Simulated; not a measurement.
Polarisability of the hassium ion Hs+, [Rn] 5f14 6d5 7s2, at imaginary frequency. Method: scalar-relativistic Kohn-Sham, LDA (Slater exchange, Perdew-Wang correlation), spin-unpolarised, spherical densities, finite nucleus; Fermi nuclear charge, rms radius 5.97 fm (estimated from 0.836 A^(1/3) + 0.57 fm); computed with a radial shooting solver on a logarithmic mesh with Libxc functionals. Response by self-consistent Sternheimer equations with the Hartree and adiabatic LDA kernel, the relativistic mass of each level held fixed and spin-orbit coupling left out.

w (hartree)  alpha1(iw) (bohr^3)
0.00266                    28.16
0.0143                     28.12
0.0360                     27.95
0.0697                     27.39
0.118                      26.09
0.186                      23.68
0.280                      20.09
0.413                      15.78
0.605                      11.50
0.892                      7.806
1.35                       4.920
2.12                       2.831
3.59                       1.426
6.94                      0.5652
17.5                      0.1298

Static values: alpha1 = 28.16 bohr^3 (4.173 angstrom^3; uncoupled 56.21). C6 = 304.1, triple-dipole C9 = 5882 atomic units. One-pole (London) frequency 4 C6 / (3 alpha1^2) = 0.511 hartree, against 0.529 for minus the highest occupied eigenvalue.

The run behind this took 1 s (wall time) on one thread (processor not recorded).
